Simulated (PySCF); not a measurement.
Species: `O=[S@]1C=C(CF)CC1`. The columns A, B, C and D hold Mulliken, IAO, Hirshfeld and ESP-fitted charges (e) of one PBE0/pcSseg-1 density (PySCF), in a shuffled order. Coordinates in Å (GFN2-xTB); the density's dipole moment is (1.48, -3.58, -2.52) D.

| atom | x | y | z | A | B | C | D |
| --- | --- | --- | --- | --- | --- | --- | --- |
| O1 | -2.189 | 1.559 | 1.148 | -0.379 | -0.903 | -0.409 | -0.614 |
| S2 | -1.655 | 1.473 | -0.212 | +0.322 | +1.090 | +0.243 | +0.663 |
| C3 | 0.146 | 1.356 | -0.016 | -0.091 | -0.356 | -0.274 | -0.179 |
| C4 | 0.598 | 0.117 | 0.077 | +0.008 | +0.012 | +0.224 | -0.391 |
| C5 | 2.020 | -0.281 | 0.322 | +0.033 | +0.040 | -0.117 | +0.325 |
| F6 | 2.847 | 0.807 | 0.391 | -0.107 | -0.318 | -0.207 | -0.327 |
| C7 | -0.435 | -0.967 | -0.050 | -0.068 | -0.276 | -0.238 | -0.112 |
| C8 | -1.652 | -0.327 | -0.699 | -0.082 | -0.413 | -0.264 | -0.348 |
| H9 | 0.726 | 2.253 | 0.093 | +0.054 | +0.180 | +0.216 | +0.113 |
| H10 | 2.394 | -0.915 | -0.492 | +0.053 | +0.151 | +0.133 | +0.123 |
| H11 | 2.114 | -0.818 | 1.275 | +0.056 | +0.155 | +0.139 | +0.126 |
| H12 | -0.062 | -1.811 | -0.633 | +0.051 | +0.150 | +0.107 | +0.137 |
| H13 | -0.686 | -1.335 | 0.950 | +0.054 | +0.165 | +0.133 | +0.167 |
| H14 | -2.595 | -0.772 | -0.392 | +0.054 | +0.168 | +0.186 | +0.163 |
| H15 | -1.574 | -0.331 | -1.784 | +0.043 | +0.156 | +0.127 | +0.153 |

Task: Which column most likely holds the ESP-fitted charges?

Result: C. Σ q r misses the density's dipole by 0.09 D (C), 1.50 D (A), 1.92 D (D), 3.43 D (B). Charges fitted to the outside potential are the only set here that is tied to the molecule's multipoles.

Task: And the Hirshfeld charges?

Result: A. The mean sizes are 0.097 e (A), 0.201 e (C), 0.263 e (D), 0.302 e (B), and Hirshfeld charges are commonly the smallest of these schemes.

As computed, A = Hirshfeld, B = IAO, C = ESP-fitted, D = Mulliken. Hydrogens on carbon: Hirshfeld +0.04 to +0.06, IAO +0.15 to +0.18, ESP-fitted +0.11 to +0.22, Mulliken +0.11 to +0.17 e.

The ESP scheme is a least-squares fit of atom-centred charges to the potential on four shells outside the van der Waals surface, with the total charge fixed. The Mulliken scheme gives each basis function's population to the atom it is centred on and halves the overlap population of two atoms between them.

One conformer (not necessarily the lowest) at the GFN2-xTB geometry, without solvent, vibrations or thermal averaging.

Shape of the structure used: `[O:1]=[S@:2]1[CH:3]=[C:4]([CH2:5][F:6])[CH2:7][CH2:8]1`: C3–C4–C5–F6 -2°.

Timing: the PBE0/pcSseg-1 NMR shielding run behind this (15 atoms in its input) needed 24 s on one thread of Arm Neoverse V1, with a peak memory of 0.81 GiB. The host was shared, so the time is rough.
